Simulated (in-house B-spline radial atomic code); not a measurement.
Successive ionisation energies of protactinium; each step leads to the configuration of the next row (after the last: bare). Dirac energy differences include first-order Breit, QED and recoil terms. NIST's values go from ground level to ground level; the uncertainty of those that are theory runs from under 0.1 % in few-electron ions to several per cent in heavy many-electron ones. Computed with a radial B-spline atomic code at the basis-set limit: Dirac-Hartree-Fock, average of the configuration, finite nuclei.

| ion | configuration | ionisation energy (eV) | tabulated value (eV) | tabulated kind | computed minus tabulated (eV) | highest orbital | largest mean radius (bohr) |
| --- | --- | --- | --- | --- | --- | --- | --- |
| Pa82+ | [He] 2s2 2p5 | 26348.6 | 25080 | tabulated theory | 1269 | 2p3/2 | 0.056447 |
| Pa83+ | [He] 2s2 2p4 | ? | ? | tabulated theory | ? | ? | ? |
| Pa84+ | [He] 2s2 2p3 | 27271.1 | 25970 | tabulated theory | 1301 | 2p3/2 | 0.056036 |
| Pa85+ | [He] 2s2 2p2 | 27738.0 | 30230 | tabulated theory | -2492 | 2p3/2 | 0.055831 |
| Pa86+ | [He] 2s2 2p1 | ? | ? | tabulated theory | ? | ? | ? |
| Pa87+ | [He] 2s2 | 31516.7 | 31520 | tabulated theory | -3 | 2s1/2 | 0.055425 |
| Pa88+ | [He] 2s1 | 31970.7 | 31971.6 | tabulated theory | -1 | 2s1/2 | 0.055215 |
| Pa89+ | 1s2 | 126296.9 | 126304.8 | tabulated theory | -8 | 1s1/2 | 0.013807 |
| Pa90+ | 1s1 | 128506.0 | 128507 | tabulated theory | -1 | 1s1/2 | 0.013734 |

(1) Fill in the row of Pa83+.

(2) Fill in the row of Pa86+.

(3) Where is the largest jump?

Where a p, d or f electron is removed, the computed value is a mean over both j, so it misses the tabulated one by a part of the spin-orbit splitting; averaging over terms and missing correlation add to the gap, relatively most at low charge.

## Answers

(1) ionisation energy (eV): 26808.0; tabulated value (eV): 25540; computed minus tabulated (eV): 1268; highest orbital: 2p3/2; largest mean radius (bohr): 0.056241.

(2) ionisation energy (eV): 28208.6; tabulated value (eV): 30800; computed minus tabulated (eV): -2591; highest orbital: 2p3/2; largest mean radius (bohr): 0.055627.

(3) From Pa88+ to Pa89+, by a factor of 3.95 (31971 to 126300 eV); the highest orbital goes from 2s1/2 to 1s1/2.

Time and hardware: 9 timed runs behind this needed 0.11 to 0.42 s of wall time each (median 0.3 s), on one thread (processor not recorded).
